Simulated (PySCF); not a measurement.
# Hg(CN)2 at several levels of theory

Computed with PySCF 2.14.0 (density fitting, no spin-orbit coupling) at the geometry relaxed with PBE0:

```xyz
5
Hg(CN)2 (singlet)
Hg    0.0000    0.0000    0.6427
C     2.0165    0.0000    0.6425
N     3.1767    0.0000    0.6412
C    -2.0165    0.0000    0.6425
N    -3.1767    0.0000    0.6412
```

```csv
level,basis,state,HOMO (eV),gap (eV),charge on Hg1 (e),dipole about the centre of mass (D),largest force component (eV/Å)
PBE0,"Hg def2-SVP with ECP60, C def2-SVP, N def2-SVP",singlet,-10.02,7.98,0.70,0.00,0.02
BP86,the same,singlet,-8.59,5.77,0.61,0.00,1.71
PBE0,"Hg def2-TZVP with ECP60, C def2-TZVP, N def2-TZVP",singlet,-10.11,7.75,0.71,0.00,0.98
```

Charges are Mulliken's, which hang on the basis. The relaxation used the grid (50, 194), these runs (75, 302) or, all-electron (x2c bases, spin-free X2C Hamiltonian), (99, 590).

What does TPSSh with Hg def2-SVP with ECP60, C def2-SVP, N def2-SVP give here?

state singlet, HOMO (eV) -9.20, gap (eV) 6.87, charge on Hg1 (e) 0.69, dipole about the centre of mass (D) 0.00, largest force component (eV/Å) 0.67. Time: 3.6 s on 2 threads of Arm Neoverse V1 (shared host), from an already converged density.

In the first row's basis the gap widens with exact exchange: 5.8 eV for BP86 (none); 6.9 to 8.0 eV for TPSSh, PBE0 (a fixed share).
